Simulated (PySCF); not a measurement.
A geometry optimisation, step by step.

Hf(C5H4Cl)Cl3, C5H4Cl4Hf (singlet state).
Bonds: Hf1–C2, Hf1–C4, Hf1–C5, Hf1–C6, Hf1–C7, Hf1–Cl12, Hf1–Cl13, Hf1–Cl14, C2–Cl3, C2–C4, C2–C7, C4–C5, C5–C6, C6–C7. Hydrogens: H8 on C4; H9 on C5; H10 on C6; H11 on C7.

Computed by this run: PBE0-D3(BJ)/def2-SVP geometry optimisation, gas phase, def2 core potentials past Kr in PySCF 2.14.0; density fitting, grid level 1; the optimiser is geomeTRIC in internal coordinates, started from a GFN2-xTB structure with every atom displaced at random (about 0.03 Å). 12 of its 14 geometries are shown. The frame can shift and turn from step to step; on so coarse a grid that alone can change the energy by a few meV, and forces under 0.02 eV/Å are noise.

Step 0: E = -56611.7073 eV, largest atomic force 7.936 eV/Å
```
atom  x, y, z in Å  |  force x, y, z in eV/Å
Hf1     0.103   -0.136   -1.270   -2.319   3.235  -1.679
C2      0.570   -0.943    0.786    5.992   0.730   0.953
Cl3     1.410   -2.332    0.238    0.491  -0.701   0.301
C4     -0.729   -0.849    0.797   -7.753  -0.987   1.380
C5     -1.172    0.498    0.867    1.149   1.158   0.912
C6      0.014    1.286    0.893    0.857  -2.526   0.293
C7      1.154    0.376    0.809   -3.751  -0.021   0.576
H8     -1.455   -1.681    0.879    0.539   0.237  -0.425
H9     -2.161    0.925    1.130    0.356  -0.613  -0.699
H10     0.088    2.328    1.104    0.005   0.998  -0.254
H11     2.147    0.623    0.924    2.490   0.548  -0.079
Cl12    2.039    0.000   -2.344    2.626   0.251  -1.141
Cl13   -1.070    1.655   -2.427    0.400  -0.373   0.628
Cl14   -0.957   -1.792   -2.343   -1.083  -1.937  -0.766
```

Step 1: E = -56612.8694 eV, largest atomic force 1.685 eV/Å
```
atom  x, y, z in Å  |  force x, y, z in eV/Å
Hf1     0.082   -0.095   -1.319   -0.385   0.511  -1.558
C2      0.580   -0.930    0.837    1.275  -0.180  -0.098
Cl3     1.454   -2.327    0.309    0.270  -0.283   0.324
C4     -0.813   -0.887    0.835   -1.008   0.411   0.297
C5     -1.165    0.486    0.889    0.295   0.253   0.498
C6      0.017    1.259    0.912    0.239  -0.189   0.275
C7      1.136    0.389    0.849   -0.486  -0.485   0.402
H8     -1.519   -1.717    0.863    0.182  -0.087  -0.195
H9     -2.148    0.899    1.090   -0.270  -0.057  -0.418
H10     0.089    2.332    1.090   -0.146   0.028  -0.335
H11     2.188    0.656    0.944   -0.049  -0.078  -0.285
Cl12    2.180    0.092   -2.429   -0.227   0.023   0.371
Cl13   -1.073    1.669   -2.377    0.124   0.023   0.250
Cl14   -1.028   -1.870   -2.449    0.186   0.111   0.472
```

Step 2: E = -56613.0242 eV, largest atomic force 0.858 eV/Å
```
atom  x, y, z in Å  |  force x, y, z in eV/Å
Hf1     0.082   -0.075   -1.327   -0.229   0.317  -0.764
C2      0.590   -0.946    0.848    0.179  -0.241  -0.278
Cl3     1.496   -2.340    0.353    0.034  -0.079   0.400
C4     -0.824   -0.888    0.839   -0.111   0.182   0.082
C5     -1.176    0.486    0.883    0.268  -0.096   0.327
C6      0.012    1.247    0.908    0.115   0.093   0.195
C7      1.123    0.371    0.864    0.081  -0.155   0.305
H8     -1.517   -1.725    0.833    0.036  -0.134  -0.109
H9     -2.176    0.894    1.017   -0.097  -0.046  -0.311
H10     0.076    2.329    1.037   -0.058  -0.040  -0.242
H11     2.182    0.635    0.931   -0.163  -0.038  -0.206
Cl12    2.193    0.133   -2.387   -0.135  -0.009   0.259
Cl13   -1.066    1.696   -2.333   -0.036   0.228   0.027
Cl14   -1.015   -1.860   -2.423    0.117   0.018   0.316
```

Step 4: E = -56613.2250 eV, largest atomic force 0.884 eV/Å
```
atom  x, y, z in Å  |  force x, y, z in eV/Å
Hf1     0.100   -0.009   -1.333   -0.265   0.382   0.371
C2      0.567   -0.976    0.894   -0.664  -0.090  -0.439
Cl3     1.505   -2.398    0.625   -0.089  -0.014   0.299
C4     -0.866   -0.896    0.811    0.823  -0.321  -0.036
C5     -1.201    0.476    0.816    0.006  -0.180  -0.187
C6     -0.004    1.227    0.874   -0.090   0.122  -0.033
C7      1.093    0.333    0.927    0.170   0.131  -0.074
H8     -1.528   -1.753    0.715   -0.090   0.033   0.077
H9     -2.215    0.868    0.731    0.068   0.074   0.042
H10     0.047    2.315    0.853    0.081   0.023   0.052
H11     2.153    0.586    0.933   -0.046   0.032   0.080
Cl12    2.279    0.201   -2.188    0.131  -0.104   0.014
Cl13   -1.001    1.834   -2.284   -0.015   0.032  -0.085
Cl14   -0.951   -1.852   -2.330   -0.019  -0.120  -0.081
```

Step 5: E = -56613.2805 eV, largest atomic force 0.356 eV/Å
```
atom  x, y, z in Å  |  force x, y, z in eV/Å
Hf1     0.131    0.023   -1.333   -0.178   0.085   0.297
C2      0.512   -0.986    0.916   -0.095   0.101  -0.168
Cl3     1.422   -2.440    0.847   -0.006  -0.046   0.143
C4     -0.898   -0.889    0.770    0.311  -0.161  -0.030
C5     -1.217    0.488    0.734   -0.046  -0.049  -0.240
C6     -0.016    1.231    0.842    0.001  -0.082  -0.044
C7      1.064    0.318    0.963   -0.097   0.046  -0.187
H8     -1.563   -1.742    0.656   -0.101   0.067   0.074
H9     -2.211    0.896    0.549    0.009   0.046   0.147
H10     0.058    2.315    0.776    0.051   0.035   0.110
H11     2.123    0.555    0.992    0.081   0.035   0.157
Cl12    2.371    0.149   -2.038    0.079  -0.083  -0.062
Cl13   -0.899    1.891   -2.314   -0.030   0.004  -0.097
Cl14   -0.897   -1.851   -2.317    0.024   0.002  -0.102
```

Step 6: E = -56613.3008 eV, largest atomic force 0.269 eV/Å
```
atom  x, y, z in Å  |  force x, y, z in eV/Å
Hf1     0.138    0.022   -1.336   -0.118   0.048   0.072
C2      0.497   -0.982    0.916    0.266   0.027  -0.029
Cl3     1.390   -2.445    0.909    0.025  -0.070   0.092
C4     -0.903   -0.880    0.759   -0.147  -0.104  -0.053
C5     -1.221    0.498    0.709    0.078   0.006  -0.123
C6     -0.015    1.232    0.832    0.058   0.046  -0.017
C7      1.061    0.318    0.964   -0.203  -0.027  -0.141
H8     -1.581   -1.725    0.660   -0.047   0.039   0.036
H9     -2.211    0.918    0.533    0.007   0.004   0.100
H10     0.074    2.316    0.782    0.005   0.037   0.059
H11     2.122    0.548    1.024    0.044   0.030   0.106
Cl12    2.389    0.099   -2.024   -0.004  -0.054  -0.038
Cl13   -0.873    1.889   -2.350   -0.006  -0.038  -0.027
Cl14   -0.887   -1.851   -2.336    0.043   0.054  -0.036
```

Step 7: E = -56613.3109 eV, largest atomic force 0.330 eV/Å
```
atom  x, y, z in Å  |  force x, y, z in eV/Å
Hf1     0.133    0.018   -1.343   -0.022   0.009  -0.060
C2      0.492   -0.980    0.911    0.325  -0.020   0.050
Cl3     1.376   -2.450    0.954    0.016  -0.025   0.042
C4     -0.904   -0.874    0.753   -0.254   0.056  -0.034
C5     -1.212    0.507    0.697    0.011   0.045  -0.001
C6     -0.007    1.240    0.826    0.056  -0.038  -0.009
C7      1.061    0.319    0.955   -0.039  -0.052  -0.031
H8     -1.598   -1.708    0.673    0.001   0.014  -0.003
H9     -2.202    0.937    0.547   -0.027  -0.018   0.028
H10     0.093    2.325    0.800   -0.029  -0.007  -0.001
H11     2.122    0.544    1.046    0.004   0.008   0.035
Cl12    2.385    0.048   -2.043   -0.048  -0.016  -0.009
Cl13   -0.869    1.874   -2.378   -0.018   0.011  -0.010
Cl14   -0.889   -1.845   -2.356    0.024   0.033   0.001
```

Step 8: E = -56613.3136 eV, largest atomic force 0.157 eV/Å
```
atom  x, y, z in Å  |  force x, y, z in eV/Å
Hf1     0.123    0.019   -1.348   -0.026   0.051  -0.082
C2      0.500   -0.981    0.909    0.149  -0.032   0.037
Cl3     1.382   -2.451    0.968   -0.010  -0.005   0.018
C4     -0.901   -0.871    0.755   -0.136   0.031  -0.009
C5     -1.206    0.512    0.700    0.024   0.009   0.033
C6      0.002    1.239    0.823    0.042   0.016   0.005
C7      1.069    0.316    0.948    0.010  -0.026  -0.002
H8     -1.602   -1.700    0.684    0.013  -0.009  -0.010
H9     -2.198    0.944    0.568   -0.009  -0.019  -0.001
H10     0.103    2.324    0.803   -0.019  -0.005  -0.014
H11     2.129    0.540    1.047   -0.015   0.005   0.000
Cl12    2.367    0.030   -2.067   -0.041   0.001   0.002
Cl13   -0.886    1.874   -2.385    0.011  -0.021   0.019
Cl14   -0.902   -1.839   -2.362    0.008   0.005   0.004
```

Step 9: E = -56613.3142 eV, largest atomic force 0.038 eV/Å
```
atom  x, y, z in Å  |  force x, y, z in eV/Å
Hf1     0.108    0.023   -1.353   -0.022   0.020  -0.024
C2      0.510   -0.984    0.905   -0.019  -0.018   0.011
Cl3     1.391   -2.454    0.972   -0.013   0.001   0.002
C4     -0.895   -0.871    0.760    0.024   0.023   0.013
C5     -1.198    0.512    0.711   -0.004  -0.005   0.026
C6      0.013    1.238    0.821    0.004   0.006   0.010
C7      1.078    0.314    0.939    0.036  -0.010   0.007
H8     -1.598   -1.699    0.695    0.015  -0.011  -0.006
H9     -2.191    0.943    0.591    0.000  -0.006  -0.012
H10     0.111    2.323    0.802   -0.003  -0.003  -0.010
H11     2.139    0.538    1.036   -0.010   0.002  -0.014
Cl12    2.343    0.028   -2.093   -0.008   0.009   0.002
Cl13   -0.908    1.877   -2.379    0.002   0.007  -0.002
Cl14   -0.921   -1.833   -2.363   -0.003  -0.013  -0.003
```

Step 11: E = -56613.3149 eV, largest atomic force 0.052 eV/Å
```
atom  x, y, z in Å  |  force x, y, z in eV/Å
Hf1     0.086    0.029   -1.356   -0.030  -0.001   0.019
C2      0.525   -0.986    0.899   -0.051   0.004  -0.011
Cl3     1.402   -2.458    0.959    0.004  -0.001  -0.004
C4     -0.883   -0.874    0.773    0.050  -0.008   0.006
C5     -1.188    0.508    0.730   -0.001  -0.005  -0.004
C6      0.024    1.236    0.823   -0.012  -0.002   0.002
C7      1.092    0.311    0.924    0.005   0.005  -0.001
H8     -1.583   -1.705    0.713    0.001  -0.001   0.004
H9     -2.184    0.936    0.622    0.005   0.006  -0.001
H10     0.119    2.321    0.799    0.010   0.002   0.001
H11     2.153    0.538    1.004    0.004   0.001  -0.006
Cl12    2.309    0.042   -2.125    0.010   0.000   0.007
Cl13   -0.941    1.886   -2.365    0.004   0.003  -0.009
Cl14   -0.949   -1.830   -2.357    0.002  -0.002  -0.003
```

Step 12: E = -56613.3151 eV, largest atomic force 0.027 eV/Å
```
atom  x, y, z in Å  |  force x, y, z in eV/Å
Hf1     0.079    0.030   -1.356   -0.025  -0.002   0.010
C2      0.528   -0.986    0.897   -0.011   0.004  -0.007
Cl3     1.405   -2.458    0.952    0.007   0.001  -0.004
C4     -0.879   -0.874    0.777    0.012  -0.009  -0.001
C5     -1.185    0.508    0.736    0.003  -0.001  -0.005
C6      0.027    1.236    0.823   -0.004  -0.004   0.000
C7      1.096    0.311    0.919   -0.004   0.005   0.001
H8     -1.578   -1.706    0.721   -0.003   0.003   0.004
H9     -2.182    0.936    0.631    0.002   0.004   0.003
H10     0.122    2.321    0.798    0.006   0.001   0.001
H11     2.157    0.538    0.992    0.004  -0.001  -0.003
Cl12    2.300    0.045   -2.131    0.007  -0.002   0.008
Cl13   -0.950    1.887   -2.362    0.004  -0.001  -0.006
Cl14   -0.957   -1.830   -2.354    0.003   0.001  -0.001
```

Step 13: E = -56613.3151 eV, largest atomic force under 0.02 eV/Å
```
atom  x, y, z in Å  |  force x, y, z in eV/Å
Hf1     0.074    0.029   -1.355   -0.015  -0.002   0.001
C2      0.529   -0.986    0.895    0.017   0.000  -0.002
Cl3     1.407   -2.458    0.946    0.005   0.001  -0.003
C4     -0.877   -0.874    0.781   -0.011  -0.005  -0.004
C5     -1.184    0.508    0.740    0.003   0.003  -0.003
C6      0.029    1.236    0.823    0.003  -0.002  -0.001
C7      1.098    0.311    0.915   -0.005   0.004   0.005
H8     -1.577   -1.706    0.727   -0.004   0.004   0.003
H9     -2.180    0.937    0.638   -0.001   0.001   0.003
H10     0.126    2.321    0.798    0.000   0.000   0.000
H11     2.160    0.538    0.984    0.001  -0.002  -0.001
Cl12    2.294    0.044   -2.133    0.002  -0.003   0.006
Cl13   -0.956    1.887   -2.362    0.003   0.000  -0.003
Cl14   -0.963   -1.831   -2.353    0.002   0.001   0.000
```

Question: Summarise the path.

Answer: The energy falls by 1.6078 eV from step 0 to step 13; nine tenths of that is first reached at step 3. It falls at every step. The largest force goes from 7.936 to under 0.02 eV/Å. Among the bonds Hf1–C2 changes most, from 2.257 to 2.511 Å; the atoms move by 0.235 Å rms after alignment.

The cost below is that of the whole optimisation. Time: 4.6 min; peak memory 1.1 GiB. Hardware: one thread of an Intel Xeon 6975P-C, shared host with 192 logical CPUs at a one-minute load of 35.
